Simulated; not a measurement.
Species: Cu+. Configuration: [Ar] 3d10. Calculated with a radial shooting solver on a logarithmic mesh with Libxc functionals: scalar-relativistic Kohn-Sham, LDA (Slater exchange, Perdew-Wang correlation), spin-polarised, spherical densities, finite nucleus; Fermi nuclear charge, rms radius 3.8823 fm.

Local quantities along the radius. ELF = 1/(1 + alpha^2) is the electron localisation function; alpha = (tau - tau_W)/tau_unif compares the Pauli kinetic energy density with that of the uniform gas (summed over spins). tau is taken from the large components.

r (bohr),ELF,alpha
0.003882,1.000,0.01884
0.004447,1.000,0.01954
0.005095,1.000,0.02044
0.005837,1.000,0.02157
0.006688,0.999,0.02298
0.007662,0.999,0.02476
0.008708,0.999,0.02686
0.009977,0.999,0.02967
0.01143,0.999,0.03330
0.0131,0.999,0.03804
0.015,0.998,0.04433
0.01719,0.997,0.05284
0.01969,0.996,0.06460
0.02256,0.993,0.08127
0.02564,0.989,0.1038
0.02938,0.981,0.1391
0.03366,0.964,0.1933
0.03856,0.928,0.2779
0.04418,0.855,0.4111
0.05062,0.725,0.6166
0.05799,0.547,0.9098
0.06644,0.387,1.258
0.07551,0.302,1.520
0.08651,0.290,1.565
0.09911,0.356,1.346
0.1136,0.488,1.024
0.1301,0.638,0.7534
0.149,0.747,0.5816
0.1708,0.802,0.4976
0.1956,0.805,0.4920
0.2223,0.752,0.5750
0.2547,0.598,0.8203
0.2919,0.368,1.312
0.3344,0.221,1.877
0.3831,0.219,1.887
0.4389,0.355,1.348
0.5028,0.562,0.8821
0.5761,0.705,0.6469
0.6547,0.761,0.5607
0.7501,0.766,0.5528
0.8594,0.729,0.6103
0.9846,0.649,0.7362
1.128,0.527,0.9470
1.292,0.386,1.262
1.481,0.259,1.690
1.696,0.168,2.224
1.928,0.111,2.825
2.209,0.071,3.629
2.531,0.042,4.766
2.899,0.023,6.562
3.322,0.011,9.646
3.806,0.004,15.35
4.36,0.001,26.80
4.995,0.000,52.05
5.677,0.000,108.6
6.505,0.000,271.8

On this mesh the ELF has minima near r = 0.087, 0.38 bohr, which separate the shells, and maxima near 0.20 (0.81), 0.75 (0.77).

Self-consistent cycle (total energy in hartree, residual of the potential): 1: -1647.584596, 5e+00; 2: -1651.092692, 2e+00; 3: -1651.794568, 8e-01; 4: -1651.522183, 1e+00; 5: -1651.849038, 6e-01; 6: -1651.944046, 9e-02; 7: -1651.945409, 6e-02; 8: -1651.946479, 7e-03; 9: -1651.946495, 7e-04; 10: -1651.946496, 9e-05; 11: -1651.946496, 5e-05; 12: -1651.946496, 8e-06; 13: -1651.946496, 4e-08; 14: -1651.946496, 2e-08; 15: -1651.946496, 7e-09; 16: -1651.946496, 4e-09.

Timing: the calculation behind this needed 0.15 s of wall time on one thread of Arm Neoverse V2. The host was shared with other jobs, which can slow a run.
